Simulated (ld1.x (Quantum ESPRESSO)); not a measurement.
# Scattering properties, TM semilocal potential for U

ld1.x (Quantum ESPRESSO) 7.5 input, shortened:

```
&input
   title='U', zed=92., rel=1, dft='PBE', iswitch=3,
   config='[Rn] 5f3 6d1 7s1.75 7p0.25'
 /
 &inputp
   pseudotype=1, tm=.true., lloc=2,
   nlcc=.true., new_core_ps=.true., rcore=1.00
 /
4
7S  1  0   1.75   0.00  3.30  3.30  0.0
7P  2  1   0.25   0.00  3.95  3.95  0.0
5F  4  3   3.00   0.00  1.05  1.05  0.0
6D  3  2   1.00   0.00  3.70  3.70  0.0
 &test
   configts(1)='5f3 6d1 7s1.75 7p0.25'
 /
```

The phase is arctan(r·u′/u) with u = r·R(r), unwrapped; energies in Ry, scanned from -2 to 5 Ry. A pole is an energy at which the radial function vanishes at the test radius. The pseudo phase is shifted by a multiple of π to meet the all-electron one at the reference energy, and phase errors are pseudo minus all-electron; the curves can meet again beyond the range given. Levels narrower than the energy grid can be missing from the lists of poles.

| channel | radius (bohr) | reference energy (Ry) | poles, all-electron | poles, pseudo | unbroken range about the reference energy with phases within 0.05 rad | phase error 1 Ry above the reference energy (rad) |
| --- | --- | --- | --- | --- | --- | --- |
| s | 4.30 | -0.33 | 0.27, 3.62 | 0.25, 2.62 | below 1.0 | -0.019 |
| p | 4.30 | -0.10 | -1.72, 1.11, 4.80 | 0.85, 2.78 | -1.6 to 0.7 | -0.070 |
| d | 4.30 | -0.19 | 0.03, 2.52 | 0.03, 2.42 | below 0.9 | -0.022 |
| f | 4.30 | -0.27 | -0.25, 1.73, 4.73 | -0.25, 1.73, 4.72 | the whole range | +0.000 |

Phases in the s channel:

| E (Ry) | all-electron | pseudo |
| --- | --- | --- |
| -2.00 | 1.379 | 1.378 |
| -1.76 | 1.360 | 1.359 |
| -1.52 | 1.334 | 1.333 |
| -1.28 | 1.296 | 1.295 |
| -1.04 | 1.233 | 1.232 |
| -0.80 | 1.102 | 1.100 |
| -0.56 | 0.673 | 0.669 |
| -0.32 | -0.805 | -0.805 |
| -0.08 | -1.367 | -1.369 |
| 0.16 | -1.528 | -1.533 |
| 0.40 | -1.612 | -1.621 |
| 0.64 | -1.676 | -1.693 |
| 0.88 | -1.741 | -1.778 |
| 1.12 | -1.829 | -1.928 |
| 1.36 | -1.991 | -2.412 |
| 1.60 | -2.447 | -3.931 |
| 1.84 | -3.687 | -4.429 |
| 2.08 | -4.288 | -4.576 |
| 2.32 | -4.476 | -4.650 |
| 2.56 | -4.564 | -4.701 |
| 2.80 | -4.617 | -4.745 |
| 3.04 | -4.653 | -4.794 |
| 3.28 | -4.681 | -4.864 |
| 3.52 | -4.704 | -5.019 |
| 3.76 | -4.724 | -5.876 |
| 4.00 | -4.744 | -7.437 |
| 4.24 | -4.764 | -7.670 |
| 4.48 | -4.787 | -7.752 |
| 4.72 | -4.814 | -7.796 |
| 4.96 | -4.850 | -7.827 |

Run time: the run behind this needed 3.4 s (wall time) on one thread (processor not recorded).
